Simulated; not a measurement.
`COCOC` and `COC(OC)OC` differ in one atom or group.

PBE0-D4/def2-TZVP geometries, multiplicity 1. Each molecule was computed in one conformer, which needn't be the lowest.

| property | `COCOC` |
| --- | --- |
| LUMO energy (PBE/def2-TZVPP) / eV | 0.66 |
| HOMO–LUMO gap (PBE0/def2-TZVPP) / eV | 9.34 |
| HOMO–LUMO gap (PBE/def2-TZVPP) / eV | 6.89 |
| HOMO energy (ωB97M-V/def2-TZVPP) / eV | -10.30 |
| size of the dipole moment (B3LYP/def2-TZVPP) / D | 0.23 |
| HOMO–LUMO gap (ωB97M-V/def2-TZVPP) / eV | 13.24 |

**Question.** What does the change do to each property? (Estimate.)

**Answer.** Computed: 
```json
{"property": "LUMO energy (PBE/def2-TZVPP) / eV", "`COC(OC)OC`": "0.59", "shift": "-0.07"}
{"property": "HOMO–LUMO gap (PBE0/def2-TZVPP) / eV", "`COC(OC)OC`": "9.23", "shift": "-0.11"}
{"property": "HOMO–LUMO gap (PBE/def2-TZVPP) / eV", "`COC(OC)OC`": "6.78", "shift": "-0.11"}
{"property": "HOMO energy (ωB97M-V/def2-TZVPP) / eV", "`COC(OC)OC`": "-10.27", "shift": "0.03"}
{"property": "size of the dipole moment (B3LYP/def2-TZVPP) / D", "`COC(OC)OC`": "1.24", "shift": "1.01"}
{"property": "HOMO–LUMO gap (ωB97M-V/def2-TZVPP) / eV", "`COC(OC)OC`": "13.10", "shift": "-0.14"}
```

Dipoles are sizes alone; their direction can turn.

B3LYP here is the variant with VWN-RPA as its local correlation; programs differ in this.

Positive LUMOs are unbound, so they and the gaps depend on the basis.

Wall times of runs on species here (13 to 17 atoms): PBE0-D4/def2-TZVPP single point (2 runs), 2.2 to 3.8 s each on 2 to 4 threads, plus one NVIDIA H100 GPU for one of the runs; PBE0-D4/def2-TZVP vibrational analysis, 2.2 min on 4 threads. They ran on AMD EPYC 7R13 or Arm Neoverse V2. The hosts and some GPUs were shared, so the times are rough. The program was a development build.
